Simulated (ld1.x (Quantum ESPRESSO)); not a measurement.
# Po (Z = 84): ultrasoft pseudisation with PBE, fully relativistic reference atom.

Po (Z = 84), ultrasoft, made with ld1.x (Quantum ESPRESSO) 7.5 (PBE, fully relativistic). Core [Kr] 4d10 4f14, reference 5s2 5p6 5d10 6s2 6p3 (charge +1). Waves: 5s (bound): rcut 1.05, rcutus 1.15 bohr; 6s (bound): rcut 1.05, rcutus 1.15 bohr; 5p (bound): rcut 1.50, rcutus 1.70 bohr; 6p (bound): rcut 1.50, rcutus 1.70 bohr; 5d (bound): rcut 0.75, rcutus 1.05 bohr; 5d channel at -2.35 Ry: rcut 0.75, rcutus 1.05 bohr. Local part: all-electron potential smoothed inside 1.40 bohr (lloc = -2). Core correction: a·sin(br)/r model core inside 0.65 bohr. Augmentation charge: PSQ, radius 0.85 bohr.

Open shells are filled in proportion to 2j + 1 (rel_dist='average').

All-electron outer shells of the reference configuration (PBE, scalar-relativistic, ld1.x):

```csv
shell,level (eV),outermost node (bohr),outermost maximum (bohr)
4f,-181.73,–,0.34
5s,-180.49,0.43,0.76
5p,-114.76,0.47,0.83
5d,-41.77,0.50,0.99
6s,-24.98,0.96,1.77
6p,-12.97,1.10,2.24
```

**Question.** Estimate the cutoffs (Ry, on a coarse ladder) from which the occupation-weighted sum of valence levels, in a spherical-Bessel basis at the reference potential, stays within 10 and 1 mRy of its value at 400 Ry.

**Answer.** 100 Ry and 200 Ry.

**Question.** What does a ghost test show?

**Answer.** No extra level below or beside the all-electron valence levels (s, p1/2, p3/2, d3/2, d5/2, f tested).

**Question.** Is the overlap operator S = 1 + Σ q|β⟩⟨β| positive definite (Bessel basis up to 400 Ry)?

**Answer.** Yes: its lowest eigenvalue is 0.10 (p3/2 channel).

**Question.** Which valence shell sets the plane-wave cutoff?

**Answer.** 5d: its level needs 100 Ry to come within 1 mRy, against 50 Ry for 6s.

**Question.** Tests: 5s2 5p6 5d10 6s2 6p4; 5s2 5p6 5d10 6s2 6p2; 5s2 5p6 5d10 6s2 6p1; 5s2 5p6 5d9 6s2 6p4; 5s2 5p6 5d10 6s2 6p0; 5s2 5p6 5d10 6s1 6p4; 5s1 5p6 5d10 6s2 6p4. Which has the largest error in its energy relative to the reference configuration, and how large is it?

**Answer.** 5s2 5p6 5d10 6s1 6p4, with -58 meV (all-electron minus pseudo) on +11.86 eV.

Time and hardware: the run behind this took 6 s (wall time) on one thread (processor not recorded).
